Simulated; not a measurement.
Input file:

```yaml
crystal:
  periodic: [false, false, false]
  atoms:
    - { symbol: B, position_ang: [-0.8574, -0.7754, -0.1073] }
    - { symbol: O, position_ang: [0.8165, -0.4513, 0.247] }
    - { symbol: F, position_ang: [-1.0048, -1.6699, -1.0567] }
    - { symbol: F, position_ang: [-1.5715, -0.8957, 0.9898] }
    - { symbol: Zn, position_ang: [0.6058, 1.6597, -0.3163] }
    - { symbol: H, position_ang: [-1.0759, 0.6114, -0.6815] }
    - { symbol: F, position_ang: [1.8215, 2.7072, 0.2591] }
    - { symbol: H, position_ang: [1.2656, -1.186, 0.666] }
basis:
  gaussian: { orbitals: def2-SVP }
hamiltonian:
  xc: b3lyp
relax:
  f_tol: 0.15
  max_steps: 25
  restrain:
    - { distance: [0, 5], at: 1.15, k: 30.0 }
    - { distance: [4, 1], at: 1.88, k: 30.0 }
    - { distance: [0, 1], at: 2.8, k: 30.0 }
    - { distance: [4, 5], at: 2.83, k: 30.0 }
output:
  orbitals: {}
```

Command:

```bash
$ dft run input.yaml --threads 2 --pin off --max-ram 3072MiB --backend cpu --events-out ev --progress --plain --runs-dir out
```

Hardware: 2 threads of Arm Neoverse V2 (shared host).

Question: Roughly how long does this run take, and how much memory?

Answer: 38 s, with a peak of 0.27 GiB, for 12 ionic steps.
